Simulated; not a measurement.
Results of a calculation; reference values are marked as such.
All-electron atom: a nucleus of charge 90.2 with 88 electrons in [Rn] 5f1 6d1. Level of theory: scalar-relativistic Kohn-Sham, LDA (Slater exchange, Perdew-Wang correlation), spin-polarised, spherical densities, point nucleus; open shells are filled with parallel spins first (spin-orbit coupling, left out, can overturn this in heavy ions) (a radial shooting solver on a logarithmic mesh with Libxc functionals).

Normalised radial functions P(r) = r R(r), r in bohr:

r	5d down	6p up	5f down
0.002225	0.0002	0.0070	0.0000
0.002611	0.0003	0.0090	0.0000
0.003039	0.0004	0.0115	0.0000
0.003538	0.0006	0.0145	0.0000
0.004119	0.0010	0.0184	0.0000
0.004833	0.0015	0.0234	0.0000
0.005627	0.0022	0.0294	0.0000
0.006551	0.0032	0.0367	0.0000
0.007626	0.0048	0.0455	0.0000
0.008949	0.0073	0.0566	0.0001
0.01042	0.0107	0.0689	0.0001
0.01213	0.0156	0.0830	0.0002
0.01412	0.0227	0.0985	0.0003
0.01657	0.0333	0.1157	0.0006
0.01929	0.0475	0.1318	0.0010
0.02246	0.0668	0.1459	0.0017
0.02614	0.0928	0.1559	0.0028
0.03068	0.1287	0.1586	0.0047
0.03571	0.1719	0.1504	0.0077
0.04158	0.2242	0.1282	0.0124
0.0484	0.2840	0.0898	0.0197
0.0568	0.3508	0.0316	0.0314
0.06613	0.4099	-0.0370	0.0478
0.07698	0.4533	-0.1104	0.0709
0.08962	0.4660	-0.1752	0.1022
0.1052	0.4284	-0.2156	0.1451
0.1224	0.3302	-0.2100	0.1950
0.1425	0.1662	-0.1509	0.2513
0.1659	-0.0528	-0.0412	0.3087
0.1947	-0.3086	0.1054	0.3606
0.2267	-0.5241	0.2341	0.3901
0.2639	-0.6525	0.3054	0.3875
0.3072	-0.6428	0.2823	0.3423
0.3605	-0.4571	0.1456	0.2425
0.4197	-0.1314	-0.0613	0.0998
0.4886	0.2808	-0.2796	-0.0793
0.5688	0.6935	-0.4318	-0.2771
0.6675	1.0310	-0.4506	-0.4806
0.7771	1.1939	-0.3091	-0.6452
0.9047	1.1854	-0.0406	-0.7630
1.053	1.0355	0.2860	-0.8244
1.236	0.7909	0.6005	-0.8281
1.439	0.5438	0.8000	-0.7821
1.675	0.3320	0.8687	-0.7002
1.95	0.1787	0.8131	-0.5962
2.288	0.0802	0.6609	-0.4772
2.664	0.0319	0.4789	-0.3662
3.101	0.0107	0.3060	-0.2652
3.61	0.0029	0.1707	-0.1798
4.237	0.0006	0.0783	-0.1097
4.932	0.0001	0.0313	-0.0623
5.742	0.0000	0.0103	-0.0316
6.685	0.0000	0.0027	-0.0140
7.844	0.0000	0.0005	-0.0050
9.132	0.0000	0.0001	-0.0015

5d down: eigenvalue -103.36 eV, 2 radial nodes at r = 0.160, 0.441 bohr, <r> = 0.926 bohr, 90 % of the charge inside 1.35 bohr. 6p up: eigenvalue -36.936 eV, 4 radial nodes at r = 0.0611, 0.174, 0.403, 0.923 bohr, <r> = 1.88 bohr, 90 % of the charge inside 2.70 bohr. 5f down (empty): eigenvalue -16.136 eV, 1 radial node at r = 0.458 bohr, <r> = 1.59 bohr, 90 % of the charge inside 2.58 bohr.

The run behind this needed 0.39 s of wall time on one thread (processor not recorded).
